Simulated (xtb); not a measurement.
xtb input:

```bash
xtb mol.xyz --gfn 2 --sp --chrg 0 --uhf 2
```
mol.xyz:
```
18

C      2.76369132     0.31474672     0.69280404
C      1.48885845     0.70152312    -0.05026561
C      0.52080312    -0.47652226    -0.22223815
C     -0.70146998    -0.10809803    -1.00612560
C     -1.96146057    -0.06227150    -0.57848460
C     -2.47418223    -0.38637167     0.79058562
H      3.43445351     1.16838449     0.80581594
H      2.53636209    -0.06449988     1.69215530
H      3.30758233    -0.46855399     0.15914055
H      0.97436493     1.50558151     0.48348868
H      1.74289486     1.10405986    -1.03576104
H      0.25426696    -0.86802930     0.76134017
H      1.04813169    -1.28545441    -0.74175690
H     -0.51378121     0.17249191    -2.03959907
H     -2.72100132     0.24381681    -1.29259016
H     -1.68289798    -0.67084657     1.48221111
H     -3.00106632     0.47189529     1.21778749
H     -3.19675028    -1.20688393     0.75011351
```

Task: Which total energy does the run end on?

Result: -18.74696 Eh (GFN2-xTB).
